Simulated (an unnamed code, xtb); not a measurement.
## Relative energy of two isomers of CH2F3In

Structure a is `F[CH2][In]([F])[F]`, a singlet and structure b is `[F][InH][CH](F)F`, a singlet. Both are isolated molecules in the gas phase, relaxed with B3LYP-D3(BJ)/def2-SVP; each stands in its lowest conformer found.

Quicker runs give these differences E(b) − E(a): GFN2-xTB +27.3 kcal/mol; HF/STO-3G −0.7 kcal/mol (at GFN2-xTB geometries); r2SCAN-D4/def2-SVP +20.1 kcal/mol (at GFN2-xTB geometries).

**Question.** Which of the two would you expect CCSD(T)/def2-SVP + ΔMP2/def2-TZVPP electronic energies to favour?

**Answer.** Structure a; the calculation gives E(b) − E(a) = +26.3 kcal/mol.

The same difference at several levels:

```
                             level               geometry  E(b) − E(a) (kcal/mol)  departure from the last row (kcal/mol)  job, with rough time for the two
                          GFN2-xTB               GFN2-xTB                     +27.3                                    +1.0                      optimisation
                         HF/STO-3G               GFN2-xTB                      −0.7                                   −27.0              single point, 0.74 s
                r2SCAN-D4/def2-SVP               GFN2-xTB                     +20.1                                    −6.2               single point, 2.2 s
             B3LYP-D3(BJ)/def2-SVP  B3LYP-D3(BJ)/def2-SVP                     +22.1                                    −4.2                optimisation, 52 s
                       HF/def2-SVP  B3LYP-D3(BJ)/def2-SVP                     +23.9                                    −2.4           part of the CCSD(T) run
                      MP2/def2-SVP  B3LYP-D3(BJ)/def2-SVP                     +28.8                                    +2.5           part of the CCSD(T) run
                  CCSD(T)/def2-SVP  B3LYP-D3(BJ)/def2-SVP                     +25.7                                    −0.6                      single point
CCSD(T)/def2-SVP + ΔMP2/def2-TZVPP  B3LYP-D3(BJ)/def2-SVP                     +26.3                                                        single point, 23 s
```

As drawn, b has 1 C–F, 1 In–H in place of 1 F–In, 1 C–H.

HF/STO-3G puts the two in the other order. The largest departure from CCSD(T)/def2-SVP + ΔMP2/def2-TZVPP is that of HF/STO-3G, 27.0 kcal/mol. The last row adds to CCSD(T) the change of the MP2 difference between the two basis sets, here +0.6 kcal/mol.

With harmonic frequencies from B3LYP-D3(BJ)/def2-SVP (ideal gas, rigid rotor, one conformer each, 298.15 K, 1 atm): on the last row, ΔE + ΔZPE = +24.1 kcal/mol. A mode under 50 cm⁻¹ makes harmonic enthalpies and free energies unreliable, so none is given.

The correlated steps freeze 8 core orbitals; the filled d shell of In is correlated, in a basis made for valence electrons. Atoms past krypton carry core potentials in the def2 sets, other sets are all-electron and non-relativistic, and no spin–orbit term is included. Codes used: unnamed code, xtb 6.7.1; the last row on 1 thread of AMD EPYC 9R45 96-Core Processor (Zen 5) on a shared host.

Wall-clock times with 7 atoms in the input: unnamed code (12 runs), 0.34 to 65 s each. They ran on one thread of AMD EPYC 9R45 (Zen 5). Each time covers all that its run computed. The machines were shared with other jobs. The unnamed code was a development build.
